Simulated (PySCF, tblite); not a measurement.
Isomers of C5H10F3NSi. Level: GFN2-xTB in tblite, geometry and Hessian alike; calculated harmonic values, unscaled, isolated species. This tight-binding method is rough: wavenumbers can miss measured ones by several per cent, in bad cases by 10 to 20. Modes of hydrogen on silicon can be 10 to 20 % off. One conformer each.

Electronic energies: PBE0/pcSseg-1 single points on the GFN2-xTB geometries (PySCF, gas phase).

```csv
SMILES,"electronic energy, lowest = 0 (kJ/mol)"
C=CN([SiH3])[C@H](C)C(F)(F)F,123.4
CC(C)[SiH2]/N=C\C(F)(F)F,110.6
FC(F)(F)[C@H]1CCN([SiH3])C1,57.2
FC(F)(F)C[C@@H]1CN[SiH2]C1,0.6
C[C@@H]1CN[Si@H](C(F)(F)F)C1,9.6
C[C@@H]1C[C@@H](C(F)(F)F)N[SiH2]1,0.0
FC(F)(F)[C@@H]1CCCN1[SiH3],45.4
```

Task: How do GFN2-xTB zero-point energies change the relative energies?

Result: 
```csv
SMILES,ZPE (kJ/mol),of it from modes above 1550 cm⁻¹,electronic (kJ/mol),"with ZPE, lowest = 0 (kJ/mol)",lowest mode (cm⁻¹),rings
C[C@@H]1C[C@@H](C(F)(F)F)N[SiH2]1,385.8,173.0,0.0,0.1,44,1
FC(F)(F)C[C@@H]1CN[SiH2]C1,385.1,171.7,0.6,0.0,32,1
C[C@@H]1CN[Si@H](C(F)(F)F)C1,390.6,177.4,9.6,14.4,18,1
FC(F)(F)[C@@H]1CCCN1[SiH3],379.8,165.2,45.4,39.5,36,1
FC(F)(F)[C@H]1CCN([SiH3])C1,380.0,164.9,57.2,51.5,46,1
CC(C)[SiH2]/N=C\C(F)(F)F,375.8,181.5,110.6,100.7,31,0
C=CN([SiH3])[C@H](C)C(F)(F)F,371.6,179.3,123.4,109.3,51,0
```

The zero-point energies span 19.0 kJ/mol, from `C=CN([SiH3])[C@H](C)C(F)(F)F` to `C[C@@H]1CN[Si@H](C(F)(F)F)C1`. With it `FC(F)(F)C[C@@H]1CN[SiH2]C1` becomes the lowest.

Task: And how do the electronic energies of GFN2-xTB itself compare?

Result: `C[C@@H]1C[C@@H](C(F)(F)F)N[SiH2]1` 37.4; `FC(F)(F)C[C@@H]1CN[SiH2]C1` 44.2; `C[C@@H]1CN[Si@H](C(F)(F)F)C1` 77.3; `FC(F)(F)[C@@H]1CCCN1[SiH3]` 0.0; `FC(F)(F)[C@H]1CCN([SiH3])C1` 6.9; `CC(C)[SiH2]/N=C\C(F)(F)F` 167.9; `C=CN([SiH3])[C@H](C)C(F)(F)F` 99.1 kJ/mol, lowest = 0. Against the energies above, taken from the same isomer `C[C@@H]1C[C@@H](C(F)(F)F)N[SiH2]1`, the largest difference is 87.7 kJ/mol.

Task: What do entropy and thermal enthalpy add at 298.15 K and 1 bar (rigid rotor, harmonic oscillator, one conformer each)?

Result: 
```
                           SMILES  point group  symmetry number  S (J/(mol K))  H − H(0) (kJ/mol)  ZPE + H − H(0) − TS (kJ/mol)
C[C@@H]1C[C@@H](C(F)(F)F)N[SiH2]1           C1                1          429.1              31.33                         289.2
       FC(F)(F)C[C@@H]1CN[SiH2]C1           C1                1          434.8              31.18                         286.7
       FC(F)(F)[C@@H]1CCCN1[SiH3]           C1                1          432.5              31.18                         282.1
      FC(F)(F)[C@H]1CCN([SiH3])C1           C1                1          432.0              30.92                         282.1
         CC(C)[SiH2]/N=C\C(F)(F)F           C1                1          476.4              35.71                         269.5
     C=CN([SiH3])[C@H](C)C(F)(F)F           C1                1          447.8              34.28                         272.4
```

Not tabulated: `C[C@@H]1CN[Si@H](C(F)(F)F)C1` (lowest mode only 18 cm⁻¹).

Wall time of the runs with 20 atoms in the input, where recorded: PBE0/pcSseg-1 NMR shielding in PySCF (7 runs), 36 s to 1.8 min each. They ran on one thread of various Arm Neoverse and Intel Xeon processors (where recorded). Some hosts were shared with other jobs.
